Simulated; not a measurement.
# C2H5ClSi: structure from calculated spectroscopic constants

These gas-phase data were calculated for one isomer of C2H5ClSi at PBE0-D3(BJ)/def2-SVP (harmonic, unscaled wavenumbers; equilibrium rotational constants with average atomic masses):

* rotational constants: 6.577, 3.09, 2.156 GHz
* all wavenumbers above 1500 cm⁻¹: 3270, 3164, 2252, 2251, 2239, 1687

Candidates:

(1) `[SiH3]/C=C\Cl`, a singlet
(2) `C=C([SiH3])Cl`, a singlet
(3) `[SiH3]/C=C/Cl`, a singlet

Problem. Which structure fits? Where the bands don't settle it, estimate the moments of inertia from typical bond lengths.

Solution. Candidate (2). The rotational constants decide: (1) would give 9.445, 2.447, 1.989 GHz; (3) would give 33.04, 1.457, 1.418 GHz.

The same quantities for all candidates:

|  | rotational constants (GHz) | wavenumbers above 1500 cm⁻¹ | E above the lowest, PBE0-D3(BJ)/def2-SVP (kcal/mol) |
| --- | --- | --- | --- |
| (1) | 9.445, 2.447, 1.989 | 3221, 3184, 2243, 2239, 2237, 1667 | 0.0 |
| (2) | 6.577, 3.09, 2.156 | 3270, 3164, 2252, 2251, 2239, 1687 | 1.1 |
| (3) | 33.04, 1.457, 1.418 | 3212, 3184, 2239, 2231, 2231, 1667 | 0.1 |

Programs: an electronic-structure code.

Time and hardware: 6 timed runs behind this (inputs of 9 atoms) took 22 s to 2.9 min of wall time each (median 87 s), on 2 threads of AMD EPYC (Zen 3). Launch command: `dft run input.yaml --threads 2 --pin off --max-ram 5220MiB --events-out events.jsonl --progress --plain --runs-dir runs`. The hosts were shared with other jobs. The program was a development build.
